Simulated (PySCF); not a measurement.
H3O4Si, charge -1, singlet, geometry from GFN2-xTB (a state made from the parent by changing its charge), with bond 8-5 at 2.0 times its length; PySCF with PBE0/6-31G**.

Here is a job for PySCF.
```python
from pyscf import gto, scf, dft

mol = gto.M(
    atom='''
O    -1.314586    0.857059    0.599345
Si   -0.107709    0.070222    0.049106
O    -0.462393   -1.270239   -0.906342
O     0.954741    0.925716   -0.938238
O     0.938783   -0.588517    1.192101
H    -1.077938   -1.023658   -1.587648
H     1.211955    1.733247   -0.507416
H    -0.055674   -1.581161    2.473199
''',
    basis='6-31g**',
    charge=-1,
    spin=0,
    verbose=4,
)

mf = dft.RKS(mol)
mf.xc = 'pbe0'
mf.kernel()
```

Problem. What does PySCF print? Leave out banner, timings and long lists.

Solution. 
```
PySCF version 2.14.0

[INPUT] verbose = 4
[INPUT] num. atoms = 8
[INPUT] num. electrons = 50
[INPUT] charge = -1
[INPUT] spin (= nelec alpha-beta = 2S) = 0
[INPUT] symmetry False subgroup None
[INPUT] Mole.unit = angstrom
[INPUT] Symbol           X                Y                Z      unit          X                Y                Z       unit  Magmom
[INPUT]  1 O     -1.314586000000   0.857059000000   0.599345000000 AA   -2.484207507187   1.619606782594   1.132597904127 Bohr   0.0
[INPUT]  2 Si    -0.107709000000   0.070222000000   0.049106000000 AA   -0.203540511151   0.132700347919   0.092796891073 Bohr   0.0
[INPUT]  3 O     -0.462393000000  -1.270239000000  -0.906342000000 AA   -0.873796131916  -2.400403822741  -1.712738155191 Bohr   0.0
[INPUT]  4 O      0.954741000000   0.925716000000  -0.938238000000 AA    1.804199009893   1.749349709128  -1.773012859660 Bohr   0.0
[INPUT]  5 O      0.938783000000  -0.588517000000   1.192101000000 AA    1.774042760398  -1.112135949651   2.252744402820 Bohr   0.0
[INPUT]  6 H     -1.077938000000  -1.023658000000  -1.587648000000 AA   -2.037007599261  -1.934433265220  -3.000219902213 Bohr   0.0
[INPUT]  7 H      1.211955000000   1.733247000000  -0.507416000000 AA    2.290263025297   3.275362136224  -0.958877271222 Bohr   0.0
[INPUT]  8 H     -0.055674000000  -1.581161000000   2.473199000000 AA   -0.105208612259  -2.987961248843   4.673668761548 Bohr   0.0

nuclear repulsion = 252.52240829948
number of shells = 41
number of NR pGTOs = 180
number of NR cGTOs = 89
basis = 6-31g**
ecp = {}

******** <class 'pyscf.dft.rks.RKS'> ********
method = RKS
initial guess = minao
damping factor = 0
level_shift factor = 0
DIIS = <class 'pyscf.scf.diis.CDIIS'>
diis_start_cycle = 1
diis_space = 8
diis_damp = 0
SCF conv_tol = 1e-09
SCF conv_tol_grad = None
SCF max_cycles = 50
direct_scf = True
direct_scf_tol = 1e-13
XC library pyscf.dft.libxc version 7.1.2
    S. Lehtola, C. Steigemann, M. J. T. Oliveira, and M. A. L. Marques,  SoftwareX 7, 1–5 (2018)
XC functionals = pbe0
    C. Adamo and V. Barone,  J. Chem. Phys. 110, 6158 (1999)
    M. Ernzerhof and G. E. Scuseria,  J. Chem. Phys. 110, 5029 (1999)
radial grids:
    Treutler-Ahlrichs [JCP 102, 346 (1995); DOI:10.1063/1.469408] (M4) radial grids

becke partition: Becke, JCP 88, 2547 (1988); DOI:10.1063/1.454033
pruning grids: <function nwchem_prune>
grids dens level: 3
symmetrized grids: False
atomic radii adjust function: <function treutler_atomic_radii_adjust>
small_rho_cutoff = 0
Set gradient conv threshold to 3.16228e-05
Initial guess from minao.
tot grids = 104936
init E= -592.002028957487
  HOMO = -0.410886771796319  LUMO = -0.173833701924859  gap/eV = 6.45054
cycle= 1 E= -591.178599358457  delta_E= 0.823  |g|= 1.55  |ddm|= 2.75
  HOMO = 0.230225485215975  LUMO = 0.243397502709763  gap/eV = 0.35843
cycle= 2 E= -589.868118194594  delta_E= 1.31  |g|= 2.69  |ddm|= 3.54
  HOMO = -0.0412971700707692  LUMO = 0.063618010008212  gap/eV = 2.85489
cycle= 3 E= -591.674038863205  delta_E= -1.81  |g|= 0.624  |ddm|= 2.93
  HOMO = -0.0161017735720419  LUMO = 0.0255716834161612  gap/eV = 1.13399
cycle= 4 E= -591.747242182556  delta_E= -0.0732  |g|= 0.208  |ddm|= 0.609
  HOMO = -0.0208907293867742  LUMO = 0.023303610519354  gap/eV = 1.20259
cycle= 5 E= -591.732497622809  delta_E= 0.0147  |g|= 0.295  |ddm|= 0.467
  HOMO = -0.0279924882861836  LUMO = 0.023602921016658  gap/eV = 1.40398
cycle= 6 E= -591.759275034134  delta_E= -0.0268  |g|= 0.0567  |ddm|= 0.23
  HOMO = -0.0347963498402374  LUMO = 0.0330554471456765  gap/eV = 1.84634
cycle= 7 E= -591.760544873149  delta_E= -0.00127  |g|= 0.0187  |ddm|= 0.0935
  HOMO = -0.0356477977225399  LUMO = 0.0321501753109632  gap/eV = 1.84488
cycle= 8 E= -591.760641396532  delta_E= -9.65e-05  |g|= 0.00783  |ddm|= 0.0265
  HOMO = -0.0357058371939481  LUMO = 0.0319874496153765  gap/eV = 1.84203
cycle= 9 E= -591.760670432762  delta_E= -2.9e-05  |g|= 0.00326  |ddm|= 0.0157
  HOMO = -0.035547386423269  LUMO = 0.0317666275756481  gap/eV = 1.83171
cycle= 10 E= -591.760685550524  delta_E= -1.51e-05  |g|= 0.0019  |ddm|= 0.0159
  HOMO = -0.0352426286180112  LUMO = 0.0315908507964036  gap/eV = 1.81863
cycle= 11 E= -591.760695786116  delta_E= -1.02e-05  |g|= 0.000841  |ddm|= 0.0163
  HOMO = -0.0352585424964718  LUMO = 0.0314256941463258  gap/eV = 1.81457
cycle= 12 E= -591.760699812528  delta_E= -4.03e-06  |g|= 0.000302  |ddm|= 0.0143
  HOMO = -0.0352502301122811  LUMO = 0.031405013866511  gap/eV = 1.81378
cycle= 13 E= -591.760700252663  delta_E= -4.4e-07  |g|= 8.28e-05  |ddm|= 0.00502
  HOMO = -0.0352615441446902  LUMO = 0.0314046746329417  gap/eV = 1.81408
cycle= 14 E= -591.760700285328  delta_E= -3.27e-08  |g|= 7.24e-05  |ddm|= 0.00118
  HOMO = -0.035274485950665  LUMO = 0.0314104758571561  gap/eV = 1.81459
cycle= 15 E= -591.760700294209  delta_E= -8.88e-09  |g|= 8.67e-06  |ddm|= 0.000744
  HOMO = -0.0352766288724709  LUMO = 0.031410183061424  gap/eV = 1.81464
cycle= 16 E= -591.760700294483  delta_E= -2.74e-10  |g|= 7.57e-06  |ddm|= 0.000117
  HOMO = -0.0352798413246899  LUMO = 0.0314121592355092  gap/eV = 1.81478
Extra cycle  E= -591.760700294437  delta_E= 4.59e-11  |g|= 1.87e-05  |ddm|= 2.95e-05
converged SCF energy = -591.760700294437
```
